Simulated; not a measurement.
A set of 12 reactions (group exchange), with CCSD(T)/CBS values in kJ/mol:

| reaction | ΔE |
| --- | --- |
| `C[NH][SnH2][O]C` + `[CH2]1[O][AlH][GeH2]1` → `[CH3][GeH]1[CH2][O][AlH]1` + `C[O][SnH2][NH2]` | -70.5 |
| `[AlH2][S][AlH][SiH3]` + CH₄ → `[CH3][AlH][SiH3]` + `[AlH2][SH]` | 141.2 |
| `CC(C)(C)C[SiH3]` + `[OH][InH2]` → `[OH][InH][CH2][SiH3]` + `CC(C)C` | -42.8 |
| `[F][GaH][SH]` + `C=COCCCC` → `C[CH2][Ga]([F])[SH]` + `C=COCC` | -34.5 |
| `CCC(C)(C)C(C)C` + `Oc1ccccc1` → `CC(C)c1cccc(O)c1` + `CCC(C)C` | -12.1 |
| `CBC1[SiH2][SiH2]1` + `CC#CO` → `BC1[SiH2][SiH2]1` + `CC#COC` | 89.2 |
| `ClCC(Cl)CCl` + `C=N` → `N=CCCl` + `ClCCCl` | -14.2 |
| `C[O][GeH2][CH3]` + `FC1([SeH])C=N1` → `C[O][GeH2][SeH]` + `CC1(F)C=N1` | -105.3 |
| `C[BH][SnH2][GaH2]` + `FCCl` → `CBC(F)Cl` + `[GaH2][SnH3]` | -9.9 |
| `C[Si](C)(C)[Ga]([Cl])[Cl]` + `C=CF` → `C=[CH][Ga]([Cl])[Cl]` + `C[Si](C)(C)F` | -201.2 |
| `CCCCCCC` + `CCCC#N` → `CCCCCCCCCC#N` + CH₄ | 8.5 |
| `O[SiH](Br)[O][AlH2]` + `O=[CH][GeH3]` → `O=[CH][GeH2][AlH2]` + `O[SiH](O)Br` | 133.8 |

Program: an electronic-structure code. Geometries: PBE0-D4/def2-TZVP. ΔE: electronic, gas phase. CCSD(T)/CBS is the MP2 limit (def2-TZVPP, def2-QZVPP) plus CCSD(T) − MP2 in def2-TZVPP, frozen cores. This one scheme is used for every species. Functionals use def2-TZVPP. B3LYP here is the variant with VWN-RPA as its local correlation; programs differ in this. def2 core potentials past Kr. For Br, Ga, Ge, In, Se, Sn outer-core shells are correlated without core-valence functions, which leaves a few kJ/mol of doubt a bond. Scalar relativity is left out up to krypton. Each species was taken in one conformer, which may not be the lowest. Close contacts that the SMILES don't draw, and that count in the energies: H···Al 2.01 Å in `[AlH2][S][AlH][SiH3]`; Cl···B 2.39 Å in `CBC(F)Cl`.

Q: Give the mean, mean absolute and largest difference (level minus CCSD(T)/CBS, kJ/mol) for: PBE-D4, r2SCAN-D4, PBE0-D4, B3LYP-D4, ωB97X-V, ωB97M-V, PBE0, HF/def2-TZVPP, MP2/def2-TZVPP, SCS-MP2/def2-TZVPP, HF/def2-QZVPP, MP2/def2-QZVPP, MP2/CBS(def2), CCSD/CBS(def2). (Estimate.)

A: The calculation gave: 
```
             level  mean  mean absolute  largest
            PBE-D4   0.7            8.9     41.1
         r2SCAN-D4  -0.1            5.6     16.6
           PBE0-D4   0.8            7.5     28.2
          B3LYP-D4   0.0            5.9     20.7
           ωB97X-V   0.9            5.2     12.3
           ωB97M-V   0.7            4.0    -13.1
              PBE0  -0.7            8.1     24.5
     HF/def2-TZVPP  -3.0           14.1     29.3
    MP2/def2-TZVPP  -0.2            3.4     -7.7
SCS-MP2/def2-TZVPP  -0.3            4.0     11.3
     HF/def2-QZVPP  -2.8           14.8     29.7
    MP2/def2-QZVPP  -0.2            3.2     -9.8
     MP2/CBS(def2)  -0.3            3.7    -10.1
    CCSD/CBS(def2)  -0.4            2.3     -5.6
```

The largest T1 diagnostic in the set is 0.017, for `[OH][InH2]` (customary mark 0.02).

CCSD(T)/CBS is a level of theory with its own doubt, and the functionals carry their triple-zeta basis error, so these figures describe this set and don't rank the functionals.

Wall times of runs on species here (5 to 30 atoms): PBE-D4/def2-TZVPP single point (47 runs), 0.3 to 20 s each on 2 to 6 threads, plus one NVIDIA H100 GPU for 12 of the runs; B3LYP-D4/def2-TZVPP single point (47 runs), 0.4 to 32 s each on 2 to 6 threads, plus one NVIDIA H100 GPU for 12 of the runs; wB97X-V/def2-TZVPP single point (47 runs), 0.75 to 20 s each on 2 to 6 threads, plus one NVIDIA H100 GPU for 12 of the runs; MP2/def2-QZVPP single point (40 runs), 4.3 to 48 s each on 2 to 6 threads, plus one NVIDIA H100 GPU for 13 of the runs; PBE0-D4/def2-TZVP relaxation (46 runs), 0.85 s to 2.3 min each on 2 to 6 threads, plus one NVIDIA H100 GPU for 13 of the runs; PBE0-D4/def2-TZVP vibrational analysis (33 runs), 1.7 s to 4.7 min each on 2 to 4 threads, plus one NVIDIA H100 GPU for 4 of the runs. They ran on various AMD EPYC, Arm Neoverse and Intel Xeon processors (where recorded). Some hosts and some GPUs were shared, so the times are rough. The program was a development build.
